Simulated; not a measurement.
Reaction (redistribution): `Br[SiH]1CC1` + `O[Si]Cl` → `Cl[SiH]1CC1` + `O[Si]Br`

Calculated with an electronic-structure code (gas phase, PBE0-D4/def2-TZVP geometries, no zero-point term in ΔE). CCSD(T)/CBS is the MP2 limit (def2-TZVPP, def2-QZVPP) plus CCSD(T) − MP2 in def2-TZVPP, frozen cores. This one scheme is used for every species. Functionals use def2-TZVPP. B3LYP here is the variant with VWN-RPA as its local correlation; programs differ in this. For Br outer-core shells are correlated without core-valence functions, which leaves a few kJ/mol of doubt a bond. Scalar relativity is left out up to krypton. One conformer a species, not always the lowest.

`Br[SiH]1CC1`:

Z-matrix (Å, degrees):
```
Si
C 1 1.831
C 1 1.831 2 50.4
Br 1 2.207 2 119.6 3 -105.5
H 1 1.474 2 122.0 3 107.1
H 2 1.086 1 119.8 3 -107.2
H 2 1.085 1 119.3 3 106.5
H 3 1.085 1 119.3 2 -106.5
H 3 1.086 1 119.8 2 107.3
```

`O[Si]Cl`:

Cartesian coordinates in Å:
```
O 0.027 0.252 1.050
Si -1.038 0.335 -0.191
Cl 0.103 -0.478 -1.769
H 0.909 -0.109 0.911
```

`Cl[SiH]1CC1`:

```xyz
9

Cl   -0.177   -1.895   -1.942
Si   -0.484   -0.913   -0.177
C    -0.367    0.912   -0.130
C     0.840    0.148    0.505
H    -1.413   -1.664    0.684
H    -0.148    1.454   -1.045
H    -0.991    1.480    0.553
H     1.781    0.234   -0.028
H     0.959    0.245    1.580
```

`O[Si]Br`:

Z-matrix (Å, degrees):
```
O
Si 1 1.636
H 1 0.963 2 120.7
Br 2 2.289 1 101.2 3 0.0
```

Is it downhill or uphill in electronic energy at CCSD(T)/CBS, and by how much? (Best estimate.)

The program gave: Nearly level: ΔE = +1.2 kJ/mol.

What do these levels give: r2SCAN-D4, ωB97X-V, B2PLYP, B3LYP, HF/def2-TZVPP, MP2/def2-TZVPP? (Estimate.)

The calculation gave: r2SCAN-D4 -1.3, ωB97X-V 0.6, B2PLYP -0.5, B3LYP -1.7, HF/def2-TZVPP -1.3, MP2/def2-TZVPP 1.7 kJ/mol.

Largest T1 diagnostic among the species: 0.014.

Wall-clock times of runs on species here (4 to 9 atoms): PBE0-D4/def2-TZVPP single point (4 runs), 1.1 to 9.6 s each on 2 to 4 threads; wB97X-V/def2-TZVPP single point (4 runs), 2.6 to 21 s each on 2 to 4 threads; CCSD(T)/def2-QZVPP single point, 39 s on 2 threads; PBE0-D4/def2-TZVP vibrational analysis (3 runs), 26 s to 2.8 min each on 2 threads. The processor was Arm Neoverse V1 (where recorded). Some hosts were shared, so the times are rough. The program was a development build.
